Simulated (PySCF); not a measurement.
C4H4ClF. Atoms are numbered in the order given.

```xyz
10

F     -1.7740     1.1239     0.0000
C     -0.4881     0.8600     0.0000
C      0.2390    -0.2641     0.0000
Cl    -0.1107    -1.9309     0.0000
C      1.5479     0.4831     0.0000
C      0.6864     1.7865     0.0000
H      2.1673     0.3455     0.8997
H      2.1673     0.3455    -0.8997
H      0.8008     2.4128    -0.8990
H      0.8008     2.4128     0.8990
```

The structure is a stationary point at PBE0-D3(BJ)/def2-SVP.

Level of theory: HF/def2-TZVP (PySCF).

ESP charges are fitted to the potential on shells at 1.4 to 2.0 van der Waals radii. Atomic charges (e):

| atom | meta-Löwdin | IAO | Löwdin | Mulliken | ESP fit |
|---|---|---|---|---|---|
| F1 | -0.29 | -0.30 | 0.17 | -0.26 | -0.21 |
| C2 | 0.32 | 0.33 | -0.26 | 0.26 | 0.36 |
| C3 | -0.07 | -0.09 | -0.47 | -0.09 | -0.10 |
| Cl4 | -0.04 | -0.02 | 0.40 | -0.08 | -0.07 |
| C5 | -0.14 | -0.20 | -0.18 | -0.10 | -0.15 |
| C6 | -0.17 | -0.23 | -0.17 | -0.15 | -0.27 |
| H7 | 0.10 | 0.12 | 0.13 | 0.11 | 0.11 |
| H8 | 0.10 | 0.12 | 0.13 | 0.11 | 0.11 |
| H9 | 0.10 | 0.13 | 0.13 | 0.11 | 0.12 |
| H10 | 0.10 | 0.13 | 0.13 | 0.11 | 0.12 |

Give the Mayer and Wiberg (Löwdin basis) orders of the bonds. (The exact figures need the calculation; the answer reports its results.)


```csv
bond,Mayer,Wiberg
F1–C2,0.99,1.77
C2–C3,1.80,1.86
C3–Cl4,1.08,1.76
C3–C5,1.00,1.17
C2–C6,1.08,1.17
C5–C6,1.01,1.10
C5–H7,0.96,0.87
C5–H8,0.96,0.87
C6–H9,0.95,0.87
C6–H10,0.95,0.87
```
